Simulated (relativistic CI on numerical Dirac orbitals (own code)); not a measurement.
# Energy levels of Cf⁴¹⁺

Method of calculation: Dirac-Coulomb-Breit CI, KLI orbitals optimised for each configuration, a model potential for QED, unscaled Slater integrals (own radial code, finite nucleus).

Configuration list (outside the closed core [Ar] 3d10): 4s2 4p6 4d10 4f11, 4s2 4p6 4d9 4f12, 4s2 4p6 4d10 4f10 5s, 4s2 4p6 4d8 4f13, 4s2 4p6 4d10 4f9 5s2, 4s2 4p6 4d10 4f10 5p, 4s2 4p5 4d10 4f12, 4s2 4p6 4d10 4f9 5s 5p, 4s2 4p6 4d10 4f10 5d, 4s2 4p6 4d10 4f9 5p2, 4s2 4p6 4d9 4f11 5s, 4s2 4p6 4d9 4f10 5s2, 4s 4p6 4d10 4f12, 4s2 4p4 4d10 4f13, 4s2 4p5 4d9 4f13, 4s2 4p6 4d10 4f10 6s, 4p6 4d10 4f13, 4s 4p6 4d9 4f13, 4s 4p6 4d10 4f11 5s, 4s 4p5 4d10 4f13, 4p6 4d10 4f12 5s. Levels of other configurations are missing.

The lowest level is 4s2 4p6 4d10 4f11 4I°_15/2, with 81 % of that term; Hund's rules for 4s2 4p6 4d10 4f11 give 4I° with J = 15/2, in agreement.

```tsv
No.	Configuration	Term	J	E (cm⁻¹)	%	Landé g	jj configuration (%)
1	4s2 4p6 4d10 4f11	4I°	15/2	0	81	1.166	4f7/2^5 (95)
2	4s2 4p6 4d10 4f11	2G°	9/2	38657	46	1.142	4f7/2^5 (99)
3	4s2 4p6 4d10 4f11	2H°	11/2	53649	52	1.131	4f7/2^5 (95)
4	4s2 4p6 4d10 4f11	2P°	3/2	62599	39	1.189	4f7/2^5 (99)
5	4s2 4p6 4d10 4f11	2D°	5/2	109195	59	1.150	4f7/2^5 (92)
6	4s2 4p6 4d10 4f11	4I°	13/2	131048	94	1.091	4f5/2^5 4f7/2^6 (98)
7	4s2 4p6 4d10 4f11	2F°	7/2	133999	45	1.148	4f7/2^5 (90)
8	4s2 4p6 4d10 4f11	2H°	9/2	166918	38	1.027	4f5/2^5 4f7/2^6 (98)
9	4s2 4p6 4d10 4f11	4G°	11/2	177488	44	1.126	4f5/2^5 4f7/2^6 (93)
10	4s2 4p6 4d10 4f11	4F°	7/2	180956	61	1.103	4f5/2^5 4f7/2^6 (99)
11	4s2 4p6 4d10 4f11	4S°	3/2	186421	49	1.311	4f5/2^5 4f7/2^6 (99)
12	4s2 4p6 4d10 4f11	2K°	15/2	190056	62	1.059	4f5/2^5 4f7/2^6 (92)
13	4s2 4p6 4d10 4f11	4G°	9/2	204299	69	1.160	4f5/2^5 4f7/2^6 (97)
14	4s2 4p6 4d10 4f11	2D°	5/2	212123	49	1.156	4f5/2^5 4f7/2^6 (94)
15	4s2 4p6 4d10 4f11	2P°	1/2	221531	80	0.527	4f5/2^5 4f7/2^6 (99)
16	4s2 4p6 4d10 4f11	2I°	13/2	229048	63	1.018	4f5/2^5 4f7/2^6 (97)
17	4s2 4p6 4d10 4f11	2I°	11/2	237256	47	1.019	4f5/2^5 4f7/2^6 (96)
18	4s2 4p6 4d10 4f11	4D°	3/2	241947	40	0.982	4f5/2^5 4f7/2^6 (94)
19	4s2 4p6 4d10 4f11	2L°	17/2	245151	100	1.052	4f5/2^5 4f7/2^6 (100)
20	4s2 4p6 4d10 4f11	4D°	7/2	245678	67	1.292	4f5/2^5 4f7/2^6 (92)
21	4s2 4p6 4d10 4f11	4G°	5/2	246114	37	0.875	4f5/2^5 4f7/2^6 (97)
22	4s2 4p6 4d10 4f11	2H°	9/2	282013	61	0.961	4f5/2^5 4f7/2^6 (86)
23	4s2 4p6 4d10 4f11	4I°	11/2	284179	62	1.017	4f5/2^4 4f7/2^7 (95)
24	4s2 4p6 4d10 4f11	4I°	9/2	307809	38	0.975	4f5/2^4 4f7/2^7 (89)
25	4s2 4p6 4d10 4f11	2G°	7/2	318343	73	0.949	4f5/2^5 4f7/2^6 (57)
26	4s2 4p6 4d10 4f11	4F°	5/2	336772	45	1.027	4f5/2^4 4f7/2^7 (98)
27	4s2 4p6 4d10 4f11	2P°	3/2	340113	30	1.125	4f5/2^4 4f7/2^7 (95)
28	4s2 4p6 4d10 4f11	2K°	13/2	347440	58	0.988	4f5/2^4 4f7/2^7 (95)
29	4s2 4p6 4d10 4f11	2G°	7/2	350888	59	0.941	4f5/2^4 4f7/2^7 (63)
30	4s2 4p6 4d10 4f11	2L°	15/2	375274	79	0.962	4f5/2^4 4f7/2^7 (97)
```

Energies count from the lowest computed level; ° marks odd parity. Filled j subshells are mostly left out of the jj labels.

The mean weight of the leading LS term, summed over parents, in these 30 levels is 58 %, and that of the leading jj configuration (from the same eigenvectors) 93 %, so jj coupling describes them better and the LS labels are nominal.

At this charge energies of transitions that change n are usually good to better than 1 %, and those within a shell (Δn = 0) to a few per cent.

LS names give the leading component of a level, which can be under half, so a name can repeat, a term be missing and a line seem to break the LS rules.

Time and hardware: the calculation behind this needed 24 s (wall time) on one thread (processor not recorded).
